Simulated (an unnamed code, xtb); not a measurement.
**Two isomers of C3H10GeSi**

Structure a: `C/C=C/[SiH2][GeH3]`, a singlet. Structure b: `[SiH3][GeH]1[CH2]C[CH2]1`, a singlet. Both are isolated molecules in the gas phase, relaxed with B3LYP/def2-SVP, each in the lowest conformer that the search found.

a (Å):

```yaml
atoms:
  - { symbol: C, position_ang: [-0.4594, 2.4854, -0.3292] }
  - { symbol: C, position_ang: [-0.0628, 1.0731, -0.0150] }
  - { symbol: C, position_ang: [0.9181, 0.6971, 0.8229] }
  - { symbol: Ge, position_ang: [0.0978, -2.6955, 0.0420] }
  - { symbol: Si, position_ang: [1.4151, -1.0676, 1.2174] }
  - { symbol: H, position_ang: [-0.3648, 2.6894, -1.4105] }
  - { symbol: H, position_ang: [0.1561, 3.2166, 0.2167] }
  - { symbol: H, position_ang: [-1.5190, 2.6626, -0.0734] }
  - { symbol: H, position_ang: [-0.6487, 0.3016, -0.5355] }
  - { symbol: H, position_ang: [1.4852, 1.4940, 1.3280] }
  - { symbol: H, position_ang: [1.2856, -1.3244, 2.6863] }
  - { symbol: H, position_ang: [2.8559, -1.2868, 0.8757] }
  - { symbol: H, position_ang: [-1.4035, -2.5769, 0.3907] }
  - { symbol: H, position_ang: [0.2354, -2.5435, -1.4901] }
  - { symbol: H, position_ang: [0.5578, -4.1219, 0.4178] }
```

b (Å):

```xyz
15

C     0.7840   -0.7844    1.3860
C     0.8136   -1.4415   -0.0236
C     1.3071   -0.2793   -0.9321
Ge    0.7366    1.0123    0.4937
Si   -1.4192    2.0365    0.2302
H    -1.8856    2.6320    1.5187
H    -2.4180    1.0146   -0.2058
H    -1.3711    3.1181   -0.7994
H     1.7884    2.0546    0.9579
H    -0.0338   -1.0989    2.0500
H     1.7371   -0.9045    1.9252
H    -0.2091   -1.7313   -0.3175
H     1.4296   -2.3563   -0.0839
H     0.8663   -0.2300   -1.9380
H     2.4042   -0.2604   -1.0307
```

Which of the two would you expect CCSD(T)/def2-SVP + ΔMP2/def2-TZVPP electronic energies to favour?

Too close to call at this level: CCSD(T)/def2-SVP + ΔMP2/def2-TZVPP gives E(b) − E(a) = +0.41 kcal/mol.

The same difference at several levels:

```json
{"level": "GFN2-xTB", "geometry": "GFN2-xTB", "E(b) − E(a) (kcal/mol)": "−1.87", "departure from the last row (kcal/mol)": "−2.28", "job, with rough time for the two": "optimisation"}
{"level": "HF/STO-3G", "geometry": "GFN2-xTB", "E(b) − E(a) (kcal/mol)": "−16.80", "departure from the last row (kcal/mol)": "−17.21", "job, with rough time for the two": "single point, 0.57 s"}
{"level": "r2SCAN-D4/def2-SVP", "geometry": "GFN2-xTB", "E(b) − E(a) (kcal/mol)": "+0.32", "departure from the last row (kcal/mol)": "−0.09", "job, with rough time for the two": "single point, 4.5 s"}
{"level": "B3LYP/def2-SVP", "geometry": "B3LYP/def2-SVP", "E(b) − E(a) (kcal/mol)": "+4.34", "departure from the last row (kcal/mol)": "+3.93", "job, with rough time for the two": "optimisation, 57 s"}
{"level": "HF/def2-SVP", "geometry": "B3LYP/def2-SVP", "E(b) − E(a) (kcal/mol)": "+8.17", "departure from the last row (kcal/mol)": "+7.76", "job, with rough time for the two": "part of the CCSD(T) run"}
{"level": "MP2/def2-SVP", "geometry": "B3LYP/def2-SVP", "E(b) − E(a) (kcal/mol)": "+0.92", "departure from the last row (kcal/mol)": "+0.51", "job, with rough time for the two": "part of the CCSD(T) run"}
{"level": "CCSD(T)/def2-SVP", "geometry": "B3LYP/def2-SVP", "E(b) − E(a) (kcal/mol)": "+3.65", "departure from the last row (kcal/mol)": "+3.24", "job, with rough time for the two": "single point"}
{"level": "CCSD(T)/def2-SVP + ΔMP2/def2-TZVPP", "geometry": "B3LYP/def2-SVP", "E(b) − E(a) (kcal/mol)": "+0.41", "departure from the last row (kcal/mol)": "", "job, with rough time for the two": "single point, 67 s"}
```

As drawn, b has 2 C–Ge, 1 C–C, 1 Si–H, 1 C–H in place of 1 C=C, 1 C–Si, 2 Ge–H. Structure a has no ring, b a 4-membered ring.

The largest departure from CCSD(T)/def2-SVP + ΔMP2/def2-TZVPP is that of HF/STO-3G, 17.21 kcal/mol. A small imaginary or near-zero mode remains, so no thermal terms are given. The last row adds to CCSD(T) the change of the MP2 difference between the two basis sets, here −3.24 kcal/mol, a large step that makes the value less sure.

The correlated steps freeze 17 core orbitals; the filled d shell of Ge is correlated, in a basis made for valence electrons. Run with the unnamed code, xtb 6.7.1; the last row on 4 threads of Arm Neoverse V1 on a shared host.

Wall-clock times with 15 atoms in the input: unnamed code (10 runs), 0.27 to 36 s each. They ran on 4 threads of Arm Neoverse V1. The machines were shared, so the times are rough. The unnamed code was a development build.
